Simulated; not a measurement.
Geometry optimisation, RKS PBE/def2-SVP.

Input file:

```yaml
crystal:
  periodic: [false, false, false]
  atoms:
    - { symbol: "N", position_ang: [0.9298, -0.3091, -1.3169] }
    - { symbol: C, position_ang: [0.2581, 0.1241, -0.0635] }
    - { symbol: O, position_ang: [1.2255, 0.57, 0.8135] }
    - { symbol: Al, position_ang: [-0.6573, -1.4527, 0.6839] }
    - { symbol: B, position_ang: [-0.8036, 1.2859, -0.3476] }
    - { symbol: F, position_ang: [-1.5232, 1.9089, 0.7711] }
    - { symbol: H, position_ang: [1.6051, -1.0191, -1.1352] }
    - { symbol: H, position_ang: [1.4692, 0.5625, -1.7085] }
    - { symbol: H, position_ang: [0.8338, 0.7597, 1.7488] }
    - { symbol: H, position_ang: [-1.5207, -1.3253, 2.0907] }
    - { symbol: H, position_ang: [-0.7507, -2.8456, -0.0899] }
    - { symbol: H, position_ang: [-0.9891, 1.6855, -1.4123] }
basis:
  gaussian: { orbitals: def2-SVP }
hamiltonian:
  xc: pbe
relax:
  f_tol: 0.015
  max_steps: 40
```

Run as:

```bash
$ dft run input.yaml --threads 2 --pin off --max-ram 3072MiB --backend cpu --events-out ev --progress --plain --runs-dir out
```

**Question.** Where does it end, and by what steps?

**Answer.** The run ended unconverged. After 39 steps the energy has fallen by 2.048 eV; O3 moved furthest, 1.70 Å. Parted: C2–O3 (1.38 → 2.99 Å). Joined: O3–Al4 (2.77 → 1.75 Å).

| step | energy less start (eV) | largest force component (eV/Å) | accepted |
| --- | --- | --- | --- |
| 0 | 0.0000 | 4.216 | yes |
| 2 | -0.9113 | 1.193 | yes |
| 4 | -1.2349 | 1.268 | yes |
| 6 | -1.6734 | 0.924 | yes |
| 8 | -1.8481 | 0.437 | yes |
| 10 | -1.9242 | 0.453 | yes |
| 12 | -1.9775 | 0.708 | yes |
| 14 | -1.9991 | 0.516 | yes |
| 16 | -2.0262 | 0.168 | yes |
| 18 | -2.0342 | 0.112 | yes |
| 20 | -2.0367 | 0.127 | yes |
| 22 | -2.0388 | 0.050 | yes |
| 24 | -2.0395 | 0.068 | yes |
| 26 | -2.0401 | 0.094 | yes |
| 28 | -2.0407 | 0.170 | yes |
| 30 | -2.0417 | 0.163 | yes |
| 32 | -2.0436 | 0.156 | yes |
| 34 | -2.0452 | 0.186 | yes |
| 36 | -2.0465 | 0.090 | yes |
| 38 | -2.0479 | 0.040 | yes |
| 39 | -2.0477 | 0.118 | no |

```xyz
12
Properties=species:S:1:pos:R:3
N 0.891 -0.220 -1.474
C 0.018 0.273 -0.653
O 0.818 -0.412 2.141
Al -0.276 -1.118 0.968
B -0.771 1.581 -0.635
F -0.438 2.589 0.173
H 1.213 -1.197 -1.289
H 1.301 0.285 -2.274
H 0.471 0.059 2.916
H -1.838 -1.265 1.337
H 0.499 -2.277 0.097
H -1.811 1.646 -1.273
```

Time of the run: 73 s on 2 threads of Intel(R) Xeon(R) 6975P-C (Granite Rapids) (shared host), peak memory 0.24 GiB.
